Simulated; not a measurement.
Species: Tl2+. Configuration: [Xe] 4f14 5d10 6s1.

Calculated with a radial shooting solver on a logarithmic mesh with Libxc functionals: scalar-relativistic Kohn-Sham, LDA (Slater exchange, Perdew-Zunger correlation), spin-polarised, spherical densities, finite nucleus; open shells are filled with parallel spins first (spin-orbit coupling, left out, can overturn this in heavy ions); Fermi nuclear charge, rms radius 5.4759 fm.

Energy parts (eV):
| part | energy |
|---|---|
| total | -550453.08 |
| kinetic | 619421.70 |
| electron-nucleus | -1371238.21 |
| Hartree | 211345.89 |
| exchange-correlation | -9982.46 |

Orbitals (lengths in bohr, moments of r in powers of bohr):
| orbital | occ. | eigenvalue (eV) | <r^2> |
|---|---|---|---|
| 1s up | 1 | -85531.24 | 0.0003694 |
| 1s down | 1 | -85531.21 | 0.0003694 |
| 2s up | 1 | -15246.30 | 0.005613 |
| 2s down | 1 | -15246.28 | 0.005613 |
| 2p up | 3 | -13126.58 | 0.004757 |
| 2p down | 3 | -13126.57 | 0.004757 |
| 3s up | 1 | -3652.630 | 0.03614 |
| 3s down | 1 | -3652.615 | 0.03614 |
| 3p up | 3 | -3042.224 | 0.03731 |
| 3p down | 3 | -3042.209 | 0.03731 |
| 3d up | 5 | -2407.157 | 0.03089 |
| 3d down | 5 | -2407.143 | 0.03089 |
| 4s up | 1 | -828.4479 | 0.1734 |
| 4s down | 1 | -828.4245 | 0.1734 |
| 4p up | 3 | -628.1947 | 0.1984 |
| 4p down | 3 | -628.1684 | 0.1984 |
| 4d up | 5 | -392.9619 | 0.2236 |
| 4d down | 5 | -392.9323 | 0.2236 |
| 5s up | 1 | -149.2346 | 0.8612 |
| 5s down | 1 | -149.1757 | 0.8606 |
| 4f up | 7 | -132.4628 | 0.2629 |
| 4f down | 7 | -132.4303 | 0.2629 |
| 5p up | 3 | -94.3265 | 1.145 |
| 5p down | 3 | -94.2320 | 1.142 |
| 5d up | 5 | -33.5478 | 2.180 |
| 5d down | 5 | -33.2484 | 2.151 |
| 6s up | 1 | -26.1462 | 5.722 |
| 6s down | 0 | -25.3980 | 5.737 |

The highest occupied level is 6s up at -26.146 eV. The electron density at the nucleus is 2.708e+06 e/bohr^3 (large components only). Spin moment in Bohr magnetons: 1. Summed over all electrons, <r^2> = 44.06 bohr^2, which gives a Langevin (diamagnetic) susceptibility term of -34.9 x 10^-6 cm^3/mol. For comparison, the ionisation energy in NIST's Atomic Spectra Database is 29.852 eV (measured). In exact Kohn-Sham theory the highest level is minus the ionisation energy, but local and semilocal functionals leave it too shallow, through self-interaction and a potential that decays too fast; potentials with the right tail come closer. The spin density at the nucleus is 254.4 e/bohr^3 (1s 0.8, 2s 0.2, 3s 0.0, 4s -0.1, 5s -0.5, 6s 254.1). The density falls to 0.001 e/bohr^3 at r = 3.60 bohr.

The calculation behind this took 0.22 s (wall time) on one thread (processor not recorded).
